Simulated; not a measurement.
[Ni(dmso-O)(H2O)5]2+ (C₂H₁₆NiO₆S²⁺). Charge 2, multiplicity 3. Geometry PBE-D4/def2-SVP; atoms count from 1.

```xyz
26

Ni   -0.0922    1.0654    0.6316
O     0.6256   -0.6620   -0.1000
S    -0.3370   -1.7717   -0.7105
C     0.5462   -3.3146   -0.3806
C    -0.1228   -1.6356   -2.5034
H    -0.0024   -4.1375   -0.8818
H     1.5824   -3.2320   -0.7620
H     0.5330   -3.4720    0.7143
H     0.9534   -1.7020   -2.7562
H    -0.5514   -0.6568   -2.7878
H    -0.6972   -2.4509   -2.9879
O    -0.5534    2.8812    1.5582
H    -1.4324    2.9304    1.9862
H    -0.3388    3.7933    1.2794
O    -1.0077    1.5101   -1.1964
H    -0.3491    1.9731   -1.7569
H    -1.8326    2.0309   -1.2822
O     0.7407    0.5297    2.4562
H     1.0471    1.2120    3.0880
H     1.4152   -0.1794    2.4622
O     1.6121    1.7503   -0.3654
H     2.0418    0.9134   -0.6510
H     2.3282    2.3337   -0.0414
O    -1.8559    0.4180    1.5247
H    -1.6792   -0.0412    2.3723
H    -2.5734   -0.0859    1.0904
```

Estimate the Mulliken populations from the PBE0/def2-TZVP orbitals of the program.


| atom | charge (e) | spin (α − β) | d electrons |
| --- | --- | --- | --- |
| Ni1 | 0.76 | 1.76 | 8.38 |
| O2 | -0.55 | 0.06 | – |
| S3 | 0.45 | 0.00 | – |
| C4 | -0.36 | 0.00 | – |
| C5 | -0.37 | 0.00 | – |
| H6 | 0.20 | 0.00 | – |
| H7 | 0.19 | 0.00 | – |
| H8 | 0.19 | 0.00 | – |
| H9 | 0.19 | 0.00 | – |
| H10 | 0.17 | 0.00 | – |
| H11 | 0.21 | 0.00 | – |
| O12 | -0.62 | 0.03 | – |
| H13 | 0.40 | 0.00 | – |
| H14 | 0.39 | 0.00 | – |
| O15 | -0.59 | 0.03 | – |
| H16 | 0.39 | 0.00 | – |
| H17 | 0.39 | 0.00 | – |
| O18 | -0.60 | 0.03 | – |
| H19 | 0.40 | 0.00 | – |
| H20 | 0.39 | 0.00 | – |
| O21 | -0.60 | 0.04 | – |
| H22 | 0.39 | 0.00 | – |
| H23 | 0.39 | 0.00 | – |
| O24 | -0.60 | 0.03 | – |
| H25 | 0.40 | 0.00 | – |
| H26 | 0.39 | 0.00 | – |
Mulliken values depend strongly on the basis.

Where does the spin sit?

Summed by element: Ni 1.76, O 0.22, S 0.00, C 0.01, H 0.01, of 2 unpaired in all. Largest on single atoms: Ni1 1.76, O2 0.06, O21 0.04.

And the Mayer bond orders between heavy atoms (over 0.3)?

Ni1–O2 0.45 (2.01 Å); Ni1–O15 0.32 (2.09 Å); Ni1–O18 0.31 (2.08 Å); Ni1–O21 0.32 (2.09 Å); Ni1–O24 0.31 (2.08 Å); O2–S3 1.26 (1.59 Å); S3–C4 1.01 (1.81 Å); S3–C5 0.98 (1.81 Å).
